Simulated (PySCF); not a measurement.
# Computed data sheet: `Cn1cc([Si](C)(C)C)nn1`

Compound: C₆H₁₃N₃Si.
Geometry (GFN2-xTB, Å), atoms numbered from 1 in this order:
```xyz
23
C6H13N3Si angstrom
C      3.9714   -0.4404    0.1209
N      2.6301   -0.0018   -0.1230
C      1.4693   -0.5654    0.2765
C      0.4777    0.2540   -0.2241
Si    -1.3956    0.1614   -0.0562
C     -2.1966    1.2236   -1.4140
C     -1.9187   -1.6690   -0.2140
C     -1.8632    0.8043    1.6799
N      1.1060    1.2553   -0.8914
N      2.3694    1.0961   -0.8273
H      4.1589   -0.5172    1.1932
H      4.1484   -1.4134   -0.3419
H      4.6441    0.2962   -0.3139
H      1.4321   -1.4629    0.8574
H     -3.2617    1.3516   -1.2445
H     -2.0695    0.7741   -2.3939
H     -1.7395    2.2072   -1.4460
H     -1.5710   -2.1011   -1.1477
H     -1.5187   -2.2717    0.5962
H     -2.9995   -1.7677   -0.1906
H     -2.9377    0.7775    1.8335
H     -1.5353    1.8301    1.8184
H     -1.4054    0.2062    2.4627
```

Among its groups: pyridine-type ring nitrogen, pyrrole-type ring nitrogen and C–Si bond.

From GFN2-xTB geometry:

```
Point group of the GFN2-xTB geometry                  : C1
Rotational constants A, B, C of the GFN2-xTB geometry : 2.181, 0.643, 0.595 GHz
```

From PBE0/pcSseg-1 ground state and GIAO shieldings, non-relativistic (PySCF):

```
Dipole moment                                               : 4.25 D
HOMO energy                                                 : -7.30 eV
LUMO energy                                                 : 0.01 eV
HOMO–LUMO gap                                               : 7.31 eV
Lowest Hirshfeld atomic charge                              : -0.22 e on C7/C8
Highest Hirshfeld atomic charge                             : +0.41 e on Si5
13C chemical shifts (computed TMS as zero) by class         : 150.6 (C4), 135.5 (C3), 35.6 (C1), -0.3 (C6/C7/C8) ppm
1H chemical shifts (computed TMS as zero) by class          : 7.60 (H14), 4.22 (H11/H12/H13), 0.31 (H15/H16/H17/H18/H19/H20/H21/H22/H23) ppm
Isotropic shieldings of nuclei other than C and H, by class : -141 (N10), -127 (N9), 7 (N2), 360 (Si5) ppm
Mayer bond orders between heavy atoms                       : C1–N2 0.90, N2–C3 1.15, C3–C4 1.45, C4–Si5 0.81, Si5–C6 0.99, Si5–C7 0.96, Si5–C8 0.97, C4–N9 1.30, N9–N10 1.49, N10–N2 1.17
```

Monoisotopic mass (most abundant isotopes): 155.0879 u.

With B = h/(8π²I), that is 505.379 GHz u Å² over I, the principal moments of inertia are 231.7, 786.2 and 850.1 u Å² (most abundant isotopes); the inertial defect Ic − Ia − Ib is -167.8 u Å² (zero for a rigid planar frame, negative otherwise). The rotational constants make it an asymmetric top with κ = (2B − A − C)/(A − C) = -0.94, nearer the prolate limit (−1). A dipole of 4.25 D is allowed in C1, and pure rotational transitions are dipole-allowed. In atomic units the dipole is 1.67 e·bohr (1 au = 2.5417 D).

Isolated species at its GFN2-xTB geometry, gas phase. NMR classes are plain means over equivalent atoms (diastereotopic ones count apart unless rotation or inversion swaps them), as if these changed places fast; in this geometry the members of some classes differ.

Time and hardware: the PBE0/pcSseg-1 NMR shielding run behind this (23 atoms in its input) took 55 s of wall time on one thread of Arm Neoverse V1, with a peak memory of 1.2 GiB. The host was shared with other jobs.
